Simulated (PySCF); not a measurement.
## Identify the compound

An unknown has the formula C$_{3}$H$_{8}$F$_{2}$OSi$_{2}$. Its calculated NMR data are:

1H NMR (400 MHz, computed): δ 5.27 (s, 2H), 4.29 (s, 3H), 3.86 (s, 3H).

13C{1H} NMR (computed): δ 167.3 (C), 67.7 (C), 54.0 (CH3).

PySCF calculation with shieldings: GIAO PBE0/pcSseg-1 and GFN2-xTB geometry; a single conformation, rapidly exchanging positions averaged, gas phase, relativity neglected.

δ = σ(ref) − σ, references computed at the same level: 1H (σref 31.72) and 13C (σref 186.93) against TMS.

Which candidate is it?
A. CO[SiH2]C([SiH3])=C(F)F
B. FC(F)O[C@]1([SiH3])C[SiH2]1
C. F/C=C(/F)[C@H]([SiH3])O[SiH3]

Answers

A. 

- The formula gives 1 degree of unsaturation (no ring in the answer).
- 3 carbon signals for 3 carbons: no two carbons are equivalent.
- Carbon types of the structure: 2 × C, 1 × CH3, leaving 5 H on heteroatoms.
- δC 167.3, 67.7: fully substituted alkene carbon.
- δC 54.0: methyl carbon bonded to O; deshielded by the electronegative neighbour.
- δH 5.27: hydrogen on a silicon bonded to C, O.
- δH 4.29: hydrogen on a silicon bonded to C.
- δH 3.86: hydrogen on a methyl carbon bonded to O; its carbon carries O, hence the downfield position.

The others: FC(F)O[C@]1([SiH3])C[SiH2]1 would give 6 signals for carbon-bound and other non-exchanging H, not 3; F/C=C(/F)[C@H]([SiH3])O[SiH3] would give 4 signals for carbon-bound and other non-exchanging H, not 3.

Splittings by 19F in the carbon and heteronuclear signals aren't shown, as no couplings were computed. Shifts are as computed. Against solution values, carbons near 30 ppm lie about +3 ppm off and those near 130 ppm about +5 ppm. Of 1211 compounds with measured shifts, 218 miss one by over three times the rms of a fit or turn the order of signals round; such compounds aren't used in these exercises. Multiplicities follow the n + 1 count of equivalent neighbours, as no J values were calculated; m marks all less simple cases, F and P coupling included.

Time and hardware: 3 timed runs behind this (PBE0/pcSseg-1 NMR shielding; inputs of 16 atoms) took 50 to 56 s of wall time each, on one thread of Arm Neoverse N1. The hosts were shared, so the times are rough.
